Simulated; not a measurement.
Values are calculated unless marked as measured or tabulated.
Cr3+, configuration [Ar] 3d3 (the NIST ground configuration).

Code: a radial shooting solver on a logarithmic mesh with Libxc functionals. Model: scalar-relativistic Kohn-Sham, r2SCAN, spin-unpolarised, spherical densities, finite nucleus; meta-GGA in the generalised Kohn-Sham scheme; Fermi nuclear charge, rms radius 3.6452 fm.

Energy parts (eV):
| part | energy |
|---|---|
| total | -28537.786 |
| kinetic | 28830.037 |
| electron-nucleus | -67277.367 |
| Hartree | 11208.226 |
| exchange-correlation | -1298.681 |

Orbitals (lengths in bohr, moments of r in powers of bohr):
orbital  occ.  eigenvalue (eV)       <r^4>   <1/r>
1s          2        -5942.921  0.00007618   23.88
2s          2        -715.9584     0.01793   5.070
2p          6        -606.7704     0.01411   4.954
3s          2        -115.3965       1.312   1.584
3p          6         -85.1959       1.806   1.456
3d          3         -38.7730       4.964   1.164
4s          0         -27.6852       67.66  0.5412
4p          0         -21.3819       120.6  0.4649

The highest occupied level is 3d at -38.773 eV. The electron density at the nucleus is 1.15e+04 e/bohr^3 (large components only). The density falls to 0.001 e/bohr^3 at r = 2.78 bohr. Summed over all electrons, <r^2> = 13.26 bohr^2, which gives a Langevin (diamagnetic) susceptibility term of -10.5 x 10^-6 cm^3/mol. For comparison, the ionisation energy in NIST's Atomic Spectra Database is 49.16 eV (semi-empirical). In exact Kohn-Sham theory the highest level is minus the ionisation energy, but local and semilocal functionals leave it too shallow, through self-interaction and a potential that decays too fast; potentials with the right tail come closer.

Beside tabulated values, note that spin-unpolarised runs miss the spin-polarisation part of the exchange energy of open shells.

The calculation behind this took 0.06 s on one thread (processor not recorded).
